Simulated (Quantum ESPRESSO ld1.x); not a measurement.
Input file for ld1.x (Quantum ESPRESSO 7.5):

```
 &input
    atom='Am',
    iswitch=1,
    rel=1,
    lsd=1,
    dft='SLA-VWN',
    config='[Rn] 5f7 7s1 6d0 7p0',
    verbosity='high',
    prefix='ld1',
    max_out_wfc=37,
    file_charge='ld1.rho',
 /
```

Output:

```
     Program LD1 v.7.5 starts

     --------------------------- All-electron run ----------------------------

     scalar relativistic calculation

     atomic number is 95.00
     dft =SLA-VWN   lsd =1 sic =0 latt =0  beta=0.20 tr2=1.0E-14
     Exchange-correlation= SLA-VWN
                           (   1   2   0   0   0   0   0)
     mesh =2145 r(mesh) =  99.29777 a.u. xmin = -8.00 dx = 0.00800
     1 Ry =  13.60569312 eV, c = 137.03599908

     n l     nl                  e(Ry)          e(Ha)          e(eV)
     1 0     1S 1( 1.00)   -9229.563182619   -4614.781591310-125574.6043220
     2 0     2S 1( 1.00)   -1747.468227544    -873.734113772 -23775.5164462
     2 1     2P 1( 3.00)   -1433.914841135    -716.957420568 -19509.4052930
     3 0     3S 1( 1.00)    -445.987960784    -222.993980392  -6067.9753310
     3 1     3P 1( 3.00)    -359.707728321    -179.853864161  -4894.0729655
     4 0     4S 1( 1.00)    -115.957001691     -57.978500846  -1577.6753805
     4 1     4P 1( 3.00)     -87.829465277     -43.914732638  -1194.9807517
     3 2     3D 1( 5.00)    -288.828675745    -144.414337873  -3929.7143273
     5 0     5S 1( 1.00)     -26.463303266     -13.231651633   -360.0515833
     5 1     5P 1( 3.00)     -17.621601266      -8.810800633   -239.7540992
     4 2     4D 1( 5.00)     -60.921566751     -30.460783376   -828.8801418
     6 0     6S 1( 1.00)      -4.308841093      -2.154420547    -58.6247696
     5 2     5D 1( 5.00)      -8.710055064      -4.355027532   -118.5063363
     4 3     4F 1( 7.00)     -32.849412185     -16.424706092   -446.9390215
     6 1     6P 1( 3.00)      -2.229397382      -1.114698691    -30.3324966
     5 3     5F 1( 7.00)      -0.745864588      -0.372932294    -10.1480047
     7 0     7S 1( 1.00)      -0.715641088      -0.357820544     -9.7367930
     6 2     6D 1( 0.00)      -0.551371936      -0.275685968     -7.5017974
     7 1     7P 1( 0.00)      -0.401141757      -0.200570878     -5.4578116
     1 0     1S 2( 1.00)   -9229.562680738   -4614.781340369-125574.5974936
     2 0     2S 2( 1.00)   -1747.465041935    -873.732520968 -23775.4731037
     2 1     2P 2( 3.00)   -1433.911909201    -716.955954600 -19509.3654020
     3 0     3S 2( 1.00)    -445.936376487    -222.968188244  -6067.2734909
     3 1     3P 2( 3.00)    -359.654186488    -179.827093244  -4893.3444918
     4 0     4S 2( 1.00)    -115.918197979     -57.959098990  -1577.1474291
     4 1     4P 2( 3.00)     -87.793499370     -43.896749685  -1194.4914106
     3 2     3D 2( 5.00)    -288.785345400    -144.392672700  -3929.1247879
     5 0     5S 2( 1.00)     -26.290335081     -13.145167540   -357.6982312
     5 1     5P 2( 3.00)     -17.402977146      -8.701488573   -236.7795665
     4 2     4D 2( 5.00)     -60.882106835     -30.441053418   -828.3432623
     6 0     6S 2( 1.00)      -4.049228512      -2.024614256    -55.0925605
     5 2     5D 2( 5.00)      -8.449426644      -4.224713322   -114.9603060
     4 3     4F 2( 7.00)     -32.794378766     -16.397189383   -446.1902537
     6 1     6P 2( 3.00)      -2.025950107      -1.012975054    -27.5644554
     5 3     5F 2( 0.00)      -0.488690592      -0.244345296     -6.6489742
     7 0     7S 2( 0.00)      -0.624614951      -0.312307476     -8.4983193
     6 2     6D 2( 0.00)      -0.439861606      -0.219930803     -5.9846220
     7 1     7P 2( 0.00)      -0.344285160      -0.172142580     -4.6842382

     final scf error:  1.4E-15 reached in  28 iterations

     Etot =  -60751.037583 Ry,  -30375.518792 Ha, -826559.974263 eV
     Total magnetization:    8.00 Bohr mag.

     Ekin =   72582.562160 Ry,   36291.281080 Ha,  987536.066833 eV
     Encl = -154838.190069 Ry,  -77419.095034 Ha,-2106680.897794 eV
     Eh   =   22476.364590 Ry,   11238.182295 Ha,  305806.519127 eV
     Exc  =    -971.774265 Ry,    -485.887132 Ha,  -13221.662429 eV

     normalization and overlap integrals

     s(1S/1S) =  1.000000  <r> =   0.0130  <r2> =    0.0002  r(max) =   0.0076
     s(1S/2S) = -0.058807
     s(1S/3S) = -0.025635
     s(1S/4S) = -0.013090
     s(1S/5S) = -0.006679
     s(1S/6S) = -0.002986
     s(1S/7S) = -0.001019
     s(2S/2S) =  1.000000  <r> =   0.0545  <r2> =    0.0035  r(max) =   0.0459
     s(2S/3S) = -0.017000
     s(2S/4S) = -0.008247
     s(2S/5S) = -0.004157
     s(2S/6S) = -0.001852
     s(2S/7S) = -0.000632
     s(2P/2P) =  1.000000  <r> =   0.0513  <r2> =    0.0032  r(max) =   0.0397
     s(2P/3P) = -0.012664
     s(2P/4P) = -0.005865
     s(2P/5P) = -0.002832
     s(2P/6P) = -0.001107
     s(2P/7P) = -0.000355
     s(3S/3S) =  1.000000  <r> =   0.1409  <r2> =    0.0227  r(max) =   0.1298
     s(3S/4S) = -0.006150
     s(3S/5S) = -0.002974
     s(3S/6S) = -0.001313
     s(3S/7S) = -0.000448
     s(3P/3P) =  1.000000  <r> =   0.1459  <r2> =    0.0247  r(max) =   0.1340
     s(3P/4P) = -0.005008
     s(3P/5P) = -0.002320
     s(3P/6P) = -0.000900
     s(3P/7P) = -0.000288
     s(4S/4S) =  1.000000  <r> =   0.3040  <r2> =    0.1043  r(max) =   0.2888
     s(4S/5S) = -0.002193
     s(4S/6S) = -0.000942
     s(4S/7S) = -0.000320
     s(4P/4P) =  1.000000  <r> =   0.3291  <r2> =    0.1229  r(max) =   0.3104
     s(4P/5P) = -0.001753
     s(4P/6P) = -0.000663
     s(4P/7P) = -0.000212
     s(3D/3D) =  1.000000  <r> =   0.1329  <r2> =    0.0206  r(max) =   0.1097
     s(3D/4D) = -0.003683
     s(3D/5D) = -0.001514
     s(3D/6D) = -0.000362
     s(5S/5S) =  1.000000  <r> =   0.6260  <r2> =    0.4380  r(max) =   0.5982
     s(5S/6S) = -0.000635
     s(5S/7S) = -0.000213
     s(5P/5P) =  1.000000  <r> =   0.7074  <r2> =    0.5616  r(max) =   0.6637
     s(5P/6P) = -0.000439
     s(5P/7P) = -0.000139
     s(4D/4D) =  1.000000  <r> =   0.3408  <r2> =    0.1335  r(max) =   0.3129
     s(4D/5D) = -0.001281
     s(4D/6D) = -0.000300
     s(6S/6S) =  1.000000  <r> =   1.3805  <r2> =    2.1305  r(max) =   1.2588
     s(6S/7S) = -0.000118
     s(5D/5D) =  1.000000  <r> =   0.8258  <r2> =    0.7746  r(max) =   0.7484
     s(5D/6D) = -0.000192
     s(4F/4F) =  1.000000  <r> =   0.3340  <r2> =    0.1302  r(max) =   0.2709
     s(4F/5F) = -0.000630
     s(6P/6P) =  1.000000  <r> =   1.7322  <r2> =    3.3846  r(max) =   1.5252
     s(6P/7P) = -0.000068
     s(5F/5F) =  1.000000  <r> =   1.3282  <r2> =    2.2157  r(max) =   0.9590
     s(7S/7S) =  1.000000  <r> =   3.6236  <r2> =   14.6842  r(max) =   3.2095
     s(6D/6D) =  1.000000  <r> =   2.9712  <r2> =   10.3359  r(max) =   2.3120
     s(7P/7P) =  1.000000  <r> =   4.8698  <r2> =   26.5573  r(max) =   4.3151
     s(1S/1S) =  1.000000  <r> =   0.0130  <r2> =    0.0002  r(max) =   0.0076
     s(1S/2S) = -0.058807
     s(1S/3S) = -0.025636
     s(1S/4S) = -0.013088
     s(1S/5S) = -0.006702
     s(1S/6S) = -0.002948
     s(1S/7S) = -0.000970
     s(2S/2S) =  1.000000  <r> =   0.0545  <r2> =    0.0035  r(max) =   0.0459
     s(2S/3S) = -0.017001
     s(2S/4S) = -0.008246
     s(2S/5S) = -0.004171
     s(2S/6S) = -0.001829
     s(2S/7S) = -0.000602
     s(2P/2P) =  1.000000  <r> =   0.0513  <r2> =    0.0032  r(max) =   0.0397
     s(2P/3P) = -0.012664
     s(2P/4P) = -0.005865
     s(2P/5P) = -0.002845
     s(2P/6P) = -0.001077
     s(2P/7P) = -0.000319
     s(3S/3S) =  1.000000  <r> =   0.1409  <r2> =    0.0227  r(max) =   0.1298
     s(3S/4S) = -0.006150
     s(3S/5S) = -0.002984
     s(3S/6S) = -0.001297
     s(3S/7S) = -0.000426
     s(3P/3P) =  1.000000  <r> =   0.1459  <r2> =    0.0247  r(max) =   0.1340
     s(3P/4P) = -0.005008
     s(3P/5P) = -0.002330
     s(3P/6P) = -0.000875
     s(3P/7P) = -0.000259
     s(4S/4S) =  1.000000  <r> =   0.3040  <r2> =    0.1043  r(max) =   0.2888
     s(4S/5S) = -0.002200
     s(4S/6S) = -0.000930
     s(4S/7S) = -0.000304
     s(4P/4P) =  1.000000  <r> =   0.3291  <r2> =    0.1229  r(max) =   0.3104
     s(4P/5P) = -0.001760
     s(4P/6P) = -0.000645
     s(4P/7P) = -0.000190
     s(3D/3D) =  1.000000  <r> =   0.1329  <r2> =    0.0206  r(max) =   0.1097
     s(3D/4D) = -0.003683
     s(3D/5D) = -0.001523
     s(3D/6D) = -0.000329
     s(5S/5S) =  1.000000  <r> =   0.6246  <r2> =    0.4360  r(max) =   0.5934
     s(5S/6S) = -0.000630
     s(5S/7S) = -0.000203
     s(5P/5P) =  1.000000  <r> =   0.7054  <r2> =    0.5585  r(max) =   0.6637
     s(5P/6P) = -0.000429
     s(5P/7P) = -0.000125
     s(4D/4D) =  1.000000  <r> =   0.3407  <r2> =    0.1335  r(max) =   0.3129
     s(4D/5D) = -0.001288
     s(4D/6D) = -0.000273
     s(6S/6S) =  1.000000  <r> =   1.3923  <r2> =    2.1691  r(max) =   1.2689
     s(6S/7S) = -0.000111
     s(5D/5D) =  1.000000  <r> =   0.8233  <r2> =    0.7704  r(max) =   0.7484
     s(5D/6D) = -0.000176
     s(4F/4F) =  1.000000  <r> =   0.3338  <r2> =    0.1300  r(max) =   0.2709
     s(4F/5F) = -0.000614
     s(6P/6P) =  1.000000  <r> =   1.7622  <r2> =    3.5077  r(max) =   1.5374
     s(6P/7P) = -0.000060
     s(5F/5F) =  1.000000  <r> =   1.4038  <r2> =    2.5667  r(max) =   0.9590
     s(7S/7S) =  1.000000  <r> =   3.7811  <r2> =   16.0629  r(max) =   3.2875
     s(6D/6D) =  1.000000  <r> =   3.2008  <r2> =   12.1512  r(max) =   2.4064
     s(7P/7P) =  1.000000  <r> =   5.2467  <r2> =   30.9131  r(max) =   4.6003

     ------------------------ End of All-electron run ------------------------
```

Run on one thread of a shared host, so times are rough (Intel(R) Xeon(R) Processor @ 2.60GHz): 1.2 s of CPU time, 1.2 s wall, 28 iterations on 2145 mesh points.
